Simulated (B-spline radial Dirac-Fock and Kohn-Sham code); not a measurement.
## Magnetic form factor of the 5f shell of Pu⁵⁺

System: the Pu⁵⁺ ion, configuration [Rn] 5f3.

Input file task.json (cfg lists n, l and occupation; rrms is the nuclear radius in fm):

```json
{"items": [{
  "Z": 94,
  "q": 5,
  "cfg": [[1, 0, 2], [2, 0, 2], [2, 1, 6], [3, 0, 2], [3, 1, 6], [3, 2, 10], [4, 0, 2], [4, 1, 6], [4, 2, 10], [4, 3, 14], [5, 0, 2], [5, 1, 6], [5, 2, 10], [5, 3, 3], [6, 0, 2], [6, 1, 6]],
  "A": 244,
  "rrms": 5.8948,
  "do": ["scatter"],
  "s": [0.0, 0.05, 0.1, 0.15, 0.2, 0.25, 0.3, 0.35, 0.4, 0.45, 0.5, 0.6, 0.7, 0.8, 0.9, 1.0, 1.1, 1.2, 1.4, 1.6, 1.8, 2.0, 2.5, 3.0, 3.5, 4.0, 5.0, 6.0],
  "pz": [0, 0.1, 0.2, 0.3, 0.4, 0.5, 0.6, 0.8, 1.0, 1.2, 1.4, 1.6, 1.8, 2.0, 2.5, 3.0, 4.0, 5.0, 7.0, 10.0, 15.0, 20.0, 30.0, 40.0, 60.0, 100.0],
  "hv_scatter": [1000, 2000, 5000, 8047.8, 30000, 50000, 200000, 1000000]
}]}
```

Command: `python xray_run.py task.json out`

The computed values come from a B-spline atomic structure program: Dirac-Fock densities. ⟨j_K⟩ is the integral of the 5f radial density with the spherical Bessel function j_K(4πsr), s = sin θ/λ.

Hund's rules give S = 3/2, L = 6, J = 9/2 for 5f3, so g = 0.727, and the dipole approximation is F = ⟨j0⟩ + C₂⟨j2⟩ with C₂ = (2 − g)/g = 1.750.

| s (Å⁻¹) | ⟨j0⟩ | ⟨j2⟩ | ⟨j4⟩ | ⟨j6⟩ | F (dipole) | tabulated ⟨j0⟩ |
| --- | --- | --- | --- | --- | --- | --- |
| 0 | 1.0000 | 0.0000 | 0.0000 | 0.0000 | 1.0000 | 1.0002 |
| 0.05 | 0.9711 | 0.0115 | 0.0001 | 0.0000 | 0.9912 | 0.9712 |
| 0.1 | 0.8894 | 0.0431 | 0.0008 | 0.0000 | 0.9648 | 0.8893 |
| 0.15 | 0.7686 | 0.0872 | 0.0038 | 0.0001 | 0.9212 | 0.7684 |
| 0.2 | 0.6269 | 0.1342 | 0.0104 | 0.0006 | 0.8618 | 0.6267 |
| 0.25 | 0.4820 | 0.1755 | 0.0212 | 0.0017 | 0.7891 | 0.4821 |
| 0.3 | 0.3480 | 0.2051 | 0.0357 | 0.0041 | 0.7069 | 0.3484 |
| 0.35 | 0.2334 | 0.2207 | 0.0524 | 0.0081 | 0.6197 | 0.2343 |
| 0.4 | 0.1422 | 0.2227 | 0.0693 | 0.0136 | 0.5319 | 0.1431 |
| 0.45 | 0.0743 | 0.2133 | 0.0849 | 0.0205 | 0.4475 | 0.0748 |
| 0.5 | 0.0272 | 0.1956 | 0.0976 | 0.0283 | 0.3694 | 0.0270 |
| 0.6 | -0.0192 | 0.1473 | 0.1123 | 0.0447 | 0.2386 | -0.0203 |
| 0.7 | -0.0259 | 0.0973 | 0.1126 | 0.0585 | 0.1444 | -0.0262 |
| 0.8 | -0.0150 | 0.0559 | 0.1021 | 0.0675 | 0.0828 | -0.0141 |
| 0.9 | 0.0003 | 0.0264 | 0.0856 | 0.0710 | 0.0464 | 0.0013 |
| 1 | 0.0134 | 0.0080 | 0.0671 | 0.0696 | 0.0274 | 0.0132 |
| 1.1 | 0.0222 | -0.0015 | 0.0494 | 0.0646 | 0.0195 | 0.0204 |
| 1.2 | 0.0265 | -0.0049 | 0.0341 | 0.0572 | 0.0179 | 0.0241 |
| 1.4 | 0.0255 | -0.0019 | 0.0124 | 0.0400 | 0.0221 | 0.0264 |
| 1.6 | 0.0182 | 0.0048 | 0.0018 | 0.0242 | 0.0266 | – |

Radial moments of the shell: ⟨r²⟩ = 1.595, ⟨r⁴⟩ = 4.443, ⟨r⁶⟩ = 20.00 in powers of bohr. Tabulated ⟨j0⟩: the fit in Brown, International Tables for Crystallography C, 4.4.5, itself from free-ion calculations whose configuration may differ.
